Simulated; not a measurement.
Results of a calculation; reference values are marked as such.
Species: neutral tellurium. Configuration: [Kr] 4d10 5s2 5p4. Level of theory: scalar-relativistic Kohn-Sham, PBE, spin-unpolarised, spherical densities, point nucleus (a radial shooting solver on a logarithmic mesh with Libxc functionals).

Radial electron density D(r) = 4 pi r^2 rho(r):

r (bohr),D(r) (e/bohr)
0.004102,17.91
0.004738,21.88
0.005515,26.73
0.00637,31.93
0.007356,37.62
0.008496,43.64
0.009811,49.73
0.01133,55.54
0.01309,60.64
0.01511,64.56
0.01759,66.97
0.02032,67.37
0.02347,66.01
0.0271,63.40
0.0313,60.52
0.03614,58.67
0.04174,59.15
0.04821,62.77
0.05612,69.75
0.06481,77.75
0.07485,84.41
0.08645,86.96
0.09984,83.91
0.1153,76.19
0.1332,67.26
0.1538,61.62
0.179,62.20
0.2068,67.52
0.2388,72.19
0.2758,70.43
0.3185,60.16
0.3678,44.76
0.4248,30.89
0.4906,23.70
0.5711,23.54
0.6595,26.05
0.7617,26.49
0.8797,23.17
1.016,17.47
1.173,11.81
1.355,7.736
1.565,5.419
1.822,4.193
2.104,3.461
2.43,2.754
2.806,2.005
3.241,1.305
3.743,0.7525
4.322,0.3829
4.992,0.1712
5.811,0.06250
6.711,0.02014
7.751,0.005288
8.951,0.001097

D(r) has 4 maxima, at r = 0.0195, 0.0858, 0.249, 0.720 bohr, and minima at 0.0379, 0.164, 0.527 bohr, inside which lie 1.98, 11.19, 28.94 electrons.

Cost: the run behind this took 0.12 s of wall time on one thread (processor not recorded).
